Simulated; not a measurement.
The numbers below are computed, except where a source is named.
How relativity changes the ionisation of neutral astatine ([Hg] 6p5) to At+ ([Hg] 6p4). Spin-unpolarised spherical Kohn-Sham, BLYP, point nucleus unless stated (finite: rms radius 5.5391 fm), a radial shooting solver on a logarithmic mesh with Libxc functionals. A level marked "c x" has the speed of light scaled by that factor and shares open shells by 2j + 1; other Dirac levels either fill j = l - 1/2 first or share by 2j + 1.

level,E(At) (hartree),E(At+) (hartree),IE (eV),HOMO,<r> HOMO (bohr)
non-rel.,-21271.5483,-21271.1674,10.365,6p,2.699
scalar-rel.,-22869.0482,-22868.6687,10.328,6p,2.647
"scalar-rel., finite nucleus",-22861.0531,-22860.6735,10.330,6p,2.646
"Dirac, 2j+1 shares",-22928.7858,-22928.3981,10.549,6p3/2,2.775
"Dirac, low j first",-22928.8220,-22928.4798,9.311,6p3/2,2.788
"Dirac, 2j+1 shares, finite nucleus",-22920.6728,-22920.2851,10.551,6p3/2,2.775
"Dirac, c x 0.85",-23826.8912,-23826.4941,10.805,6p3/2,2.823
"Dirac, c x 1.25",-22245.7649,-22245.3816,10.430,6p3/2,2.741
"Dirac, c x 3",-21423.7273,-21423.3463,10.368,6p3/2,2.705

NIST Atomic Spectra Database: 9.318 eV (measured). The relativistic part of the total energy of At is -1649 hartree (Dirac, 2j+1 shares, finite nucleus), 7.8 % of the non-relativistic value. Spin polarisation and multiplet splitting of open shells are left out at every level.

Beside tabulated values, note that relativity, absent from the non-relativistic runs, is large for the heavy elements, and spin-unpolarised runs miss the spin-polarisation part of the exchange energy of open shells, and scalar-relativistic runs lack spin-orbit coupling.

Run times: 18 timed runs behind this needed 0.11 to 0.19 s of wall time each (median 0.17 s), on one thread (processor not recorded).
